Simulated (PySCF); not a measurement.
# AtH₃: fields on a plane

Level of theory: PBE0 in PySCF with At def2-TZVP with ECP60, H def2-TZVP; scalar-relativistic core potentials, no spin–orbit coupling; density-fitted integrals.

The singlet minimum has At–H 1.707 Å, At–H 1.947 Å (×2); H–At–H 81.2° (×2), H–At–H 162.4°.

The plane holds At1 at (0.00, 0.00), H2 at (1.71, 0.00), H3 at (0.30, 1.92), H4 at (0.30, -1.92) Å. Columns run from x = -1.95 to 4.05 Å, rows from y = 4.35 (top) to -4.05 Å, in steps of 0.3 Å. Other isomers or separated fragments may lie lower. Core electrons replaced by a potential are absent, the electrostatic potential uses the reduced nuclear charge, and values within about 0.7 Å of such atoms have no physical meaning.

**Question.** Give the electrostatic potential (V) (cut at 20 V). Lower edges of the bins (V): '0' -0.82, '1' -0.70, '2' -0.51, '3' -0.20, '4' 0.29, '5' 1.07, '6' 2.30, '7' 4.25, '8' 7.34, '9' 12.24; top 20.0.

**Answer.** 
```
332222222222222333333
332222111122222233333
332221110111222233333
332211000001122233333
332210000000122233333
332211222100122333333
333222466421122333333
333334799742223333333
444445899853233333333
444556799754333433333
555667888755444444433
556789999876555444443
567899999987766544444
567999999998887654444
568999999999998654444
568999999999998654444
567999999998887654444
567899999987766544444
556789999876555444443
555667888755444444433
444556799754333433333
444445899853233333333
333334799742223333333
333222466421122333333
332211222100122333333
332210000000122233333
332211000001122233333
332221110111222233333
332222111122222233333
```

**Question.** Give the lowest empty orbital (Å^-3/2) at -1.61 eV (cut at ±0.3; overall sign arbitrary). Lower edges of the bins (Å^-3/2): '_' -0.300, '.' -0.240, ':' -0.180, '-' -0.120, '=' -0.060, '+' 0.000, '*' 0.060, '#' 0.120, '%' 0.180, '@' 0.240; top 0.30, each point printed twice.

**Answer.** 
```
++++++++++++++++++++++++++++++++++++++====
++++++++++++++++++++++++++++++++++++++====
++++++++++++++++++++++++++++++++++++++++++
++++++++++++++++++++++++++++++++++++++++++
++++++++++++++++++++++++++++++++++++++++++
++++++++++++++++++++++++++++++++++++++++++
++++++++++********++++++++++++++++++++++++
++++**************++++++++++++++++++++++++
++****************++++++++++++++++++++++++
************++++++++++++++******++++++++++
****####****++========++**********++++++++
**########**==::::--==++########****++++++
####%%%%##++==::__..--**%%%%%%%%##****++++
##%%%%%%##==++**..__--##@@@@@@%%##****++++
##%%%%%%++__--%%++__--@@@@@@@@@@%%##**++++
##%%%%%%++__--%%++__--@@@@@@@@@@%%##**++++
##%%%%%%##==++**..__--##@@@@@@%%##****++++
####%%%%##++==::__..--**%%%%%%%%##****++++
**########**==::::--==++########****++++++
****####****++========++**********++++++++
************++++++++++++++******++++++++++
++****************++++++++++++++++++++++++
++++**************++++++++++++++++++++++++
++++++++++********++++++++++++++++++++++++
++++++++++++++++++++++++++++++++++++++++++
++++++++++++++++++++++++++++++++++++++++++
++++++++++++++++++++++++++++++++++++++++++
++++++++++++++++++++++++++++++++++++++++++
++++++++++++++++++++++++++++++++++++++====
```

No spin–orbit coupling is included, which matters more the heavier the element.

The PySCF run behind this (4 atoms in its input) needed 0.5 s of wall time on 2 threads of Arm Neoverse V1. The host was shared, so the time is rough.
